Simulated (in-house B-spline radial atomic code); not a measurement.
The outermost shell (largest non-relativistic mean radius) with and without relativity; Dirac values are averaged over j. Computed with a radial B-spline atomic code at the basis-set limit: non-relativistic Hartree-Fock and Dirac-Hartree-Fock, averages of the configuration (point nuclei without relativity, finite nuclei with it).

For ions that NIST doesn't list, the configuration is carried over from the isoelectronic series.

| ion | configuration | outermost shell | radius non-relativistic (bohr) | radius Dirac (bohr) | radius change (%) | level non-relativistic (eV) | level Dirac (eV) | spin-orbit splitting (eV) |
| --- | --- | --- | --- | --- | --- | --- | --- | --- |
| S4+ | [Ne] 3s2 | 3s | 1.4871 | 1.4829 | -0.28557 | -70.804 | -70.999 | - |
| Ni4+ | [Ar] 3d6 | ? | ? | ? | ? | ? | ? | ? |
| Pd4+ | [Kr] 4d6 | ? | ? | ? | ? | ? | ? | ? |
| Sn4+ | [Kr] 4d10 | ? | ? | ? | ? | ? | ? | ? |
| I4+ | [Kr] 4d10 5s2 5p1 | 5p | 2.082 | 2.0573 | -1.1857 | -49.341 | -49.744 | 1.527 |
| Hf4+ | [Xe] 4f14 | 5p | 1.3599 | 1.3119 | -3.5334 | -80.617 | -83.6 | 8.5809 |
| Os4+ | [Xe] 4f14 5d4 | 5d | 1.514 | 1.5337 | 1.3045 | -56.011 | -54.553 | 1.2944 |
| Tl4+ | [Xe] 4f14 5d9 | 5d | 1.2772 | 1.2904 | 1.0289 | -68.911 | -67.143 | 2.5514 |
| Pa4+ | [Rn] 5f1 | 6p | 1.84 | 1.7646 | -4.0965 | -60.596 | -62.997 | 9.8771 |
| Cf4+ | [Rn] 5f8 | 6p | 1.6478 | 1.5433 | -6.3448 | -68.081 | -73.507 | 16.19 |
| Db4+ | [Rn] 5f14 6d1 | 6d | 1.9145 | 1.9684 | 2.817 | -45.277 | -43.024 | 1.3767 |
| Mc4+ | [Rn] 5f14 6d10 7s1 | 7s | 2.4617 | 1.924 | -21.84 | -43.788 | -58.832 | - |

Question: Fill in the row of Ni4+.

Answer: outermost shell: 3d; radius non-relativistic (bohr): 0.83078; radius Dirac (bohr): 0.83359; radius change (%): 0.33808; level non-relativistic (eV): -81.276; level Dirac (eV): -80.811; spin-orbit splitting (eV): 0.29928.

Question: Fill in the row of Pd4+.

Answer: outermost shell: 4d; radius non-relativistic (bohr): 1.2395; radius Dirac (bohr): 1.2478; radius change (%): 0.67124; level non-relativistic (eV): -66.000; level Dirac (eV): -65.234; spin-orbit splitting (eV): 0.6252.

Question: Fill in the row of Sn4+.

Answer: outermost shell: 4d; radius non-relativistic (bohr): 1.0591; radius Dirac (bohr): 1.0653; radius change (%): 0.59191; level non-relativistic (eV): -78.275; level Dirac (eV): -77.321; spin-orbit splitting (eV): 1.1566.

Run times: 24 timed runs behind this needed 0.03 to 2.8 s of wall time each (median 0.41 s), on one thread (processor not recorded).
